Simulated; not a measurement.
Values are calculated unless marked as measured or tabulated.
Exchange energies: the exact (Fock) value of the Kohn-Sham orbitals and density-functional approximations, as 100 (|E| - |E exact|)/|E exact|, negative where the magnitude is too small. Species: Ba [Xe] 6s2; Ra2+ [Rn]; Tl+ [Hg]; Tc2+ [Kr] 4d5. Level of theory: non-relativistic Kohn-Sham, LDA (Slater exchange, Perdew-Wang correlation), spin-polarised, spherical densities, point nucleus (a radial shooting solver on a logarithmic mesh with Libxc functionals). Every spin shell is full or empty, so the densities are truly spherical. Functionals are evaluated on that one density, not self-consistently.

\begin{tabular}{lrrrr}
functional & Ba & Ra2+ & Tl+ & Tc2+ \\ \hline
exact (hartree) & -188.973 & -401.012 & -351.778 & -123.965 \\
LDA & -4.63 & -3.69 & -3.76 & -5.18 \\
PW86 & -0.23 & -0.46 & -0.38 & -0.12 \\
OPTX & +1.34 & +1.96 & +1.93 & +1.06 \\
SOGGA & -2.18 & -1.78 & -1.78 & -2.42 \\
TPSS & -0.33 & -0.49 & -0.42 & -0.22 \\
SCAN & +0.13 & +0.01 & +0.06 & +0.20 \\
r2SCAN & -0.14 & -0.23 & -0.17 & -0.07 \\
MVS & +0.04 & +0.03 & +0.08 & +0.05 \\
\end{tabular}

Time and hardware: 4 timed runs behind this took 0.28 to 0.44 s of wall time each, on one thread (processor not recorded).
